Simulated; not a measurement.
One start relaxed at several levels (unnamed code in def2-TZVP; the program runs unrestricted): OSe, multiplicity 3.

```xyz
2

Se     0.7697    -0.0037    -0.0185
O     -0.7697     0.0037     0.0185
```
Charge 0, spin multiplicity 3.

Bonds are judged by distance (1.2 times the sum of covalent radii, 1.32 for bridging hydrogen, 1.5 where pieces are held stiffly; atoms across a flat four-ring of two O, N, S or halogen bridges, and doubly bridged s-block atoms, are not joined).

The multiplicity alone is fixed; the levels may sit in different spatial states.

```tsv
level	first stationary point	lowering from it (kcal/mol)	final structure	point group	O–Se bonds (Å)	lowest mode (cm⁻¹)	rough cost (core-s, shared machine)
PBE	minimum	0.0	same bonds	C∞v	1.663	896	10
r2SCAN	minimum	0.0	same bonds	C∞v	1.645	939	20
B3LYP (VWN5)	minimum	0.0	same bonds	C∞v	1.648	933	20
PBE0	minimum	0.0	same bonds	C∞v	?	?	20
```

Task: Estimate the withheld PBE0 entries.

Result: 
- PBE0, O–Se bonds (Å): 1.633
- PBE0, lowest mode (cm⁻¹): 974

No other multiplicity that converged ends lower.
PBE: At the end point <S²> = 2.00.
r2SCAN, B3LYP (VWN5), PBE0: At the end point <S²> = 2.01.
